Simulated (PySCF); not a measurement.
## One Si site, 4 surroundings

Gas-phase molecules, one conformer each, optimised by PBE0-D3(BJ)/def2-SVP. No frequency run checks that these structures are minima. Shifts by GIAO PBE0/pcSseg-1 or PBE0/pcSseg-2 against computed TMS. Core levels by delta-SCF with SCAN, pcX-2 on the ionised atom and pcseg-1 elsewhere, spin-free X2C (2p3/2 is the spin-free 2p value less a third of a first-order spin-orbit splitting); from the vacuum level. Excitations by CAM-B3LYP/def2-SVPD.

Q: Order these by the shift of Si (ppm), lowest first.
A. C[Si](C)(C)F (Si bonded to 3 C + 1 F)
B. C[Si](C)(C)C (Si bonded to 4 C)
C. C[Si](F)(F)F (Si bonded to 1 C + 3 F)
D. C[Si](C)(F)F (Si bonded to 2 C + 2 F)

A: C (-48.9), B (-0.1), D (13.8), A (38.9).

Q: Give the other values.

A: 
| structure (SMILES) | Si bonded to | shift of Si (ppm) | core level of Si (eV) | lowest singlet (eV) |
| --- | --- | --- | --- | --- |
| C[Si](C)(C)F | 3 C + 1 F | 38.9 | 107.12 | 8.21 |
| C[Si](C)(F)F | 2 C + 2 F | 13.8 | 108.46 | 8.48 |
| C[Si](F)(F)F | 1 C + 3 F | -48.9 | 110.05 | 9.63 |
| C[Si](C)(C)C | 4 C | -0.1 | 105.72 | 7.99 |

The 12 runs behind this took 4.4 min in all, one thread each of Intel Xeon 6975P-C on a shared host, launched as `OMP_NUM_THREADS=1 python cluster_run.py task.json out`.
